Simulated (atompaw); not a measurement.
## mendelevium: PAW (atompaw) pseudisation with PBE, non-relativistic reference atom.

* Element: Md
* Generator: atompaw 4.2.0.5
* Type: PAW
* Functional: PBE
* Relativity: non-relativistic
* Frozen core: [Xe] 4f14 5d10
* Valence charge: 23
* Reference configuration: 5f13 6s2 6p6 6d0 7s2 7p0
* Partial waves: 6s (bound): rc 2.20 bohr; 7s (bound): rc 3.00 bohr; 6p (bound): rc 2.55 bohr; 7p (bound, empty): rc 2.75 bohr; 6d (bound, empty): rc 3.00 bohr; 6d channel at 0.7 Ry: rc 3.00 bohr; 5f (bound): rc 1.30 bohr; 5f channel at 1.65 Ry: rc 1.30 bohr
* Local potential: troulliermartins scheme with l = 4 at -0.5 Ry, radius 2.10 bohr
* Core correction: smooth core density matched at 2.20 bohr
* Augmentation charge: besselshape compensation charge, radius 2.70 bohr; PAW radius 3.00 bohr; waves and projectors: custom polynom2 7 10 vanderbiltortho

All-electron outer shells of the reference configuration (PBE, non-relativistic, ld1.x):

| shell | level (eV) | outermost node (bohr) | outermost maximum (bohr) |
| --- | --- | --- | --- |
| 5p | -255.88 | 0.38 | 0.64 |
| 5d | -145.57 | 0.37 | 0.67 |
| 6s | -39.82 | 0.77 | 1.35 |
| 6p | -23.29 | 0.80 | 1.49 |
| 5f | -14.91 | 0.36 | 0.78 |
| 7s | -3.36 | 1.81 | 3.94 |
| 6d | -2.16 | 0.90 | 2.14 |
| 7p | -1.34 | 2.11 | 5.00 |

Task: Does the generator finish with these settings?

Result: Yes, a potential is produced.

Task: What does a ghost test show?

Result: Ghost state, extra bound levels that the all-electron valence spectrum of the same l lacks: s at -5.4 eV (other channels not judged). A true bound ghost makes a file unfit for plane-wave use.

Task: Is the overlap operator S = 1 + Σ q|β⟩⟨β| positive definite (Bessel basis up to 400 Ry)?

Result: Yes: its lowest eigenvalue is 0.35 (s channel).

Cost: the atompaw run behind this needed 1.5 s on one thread (processor not recorded).
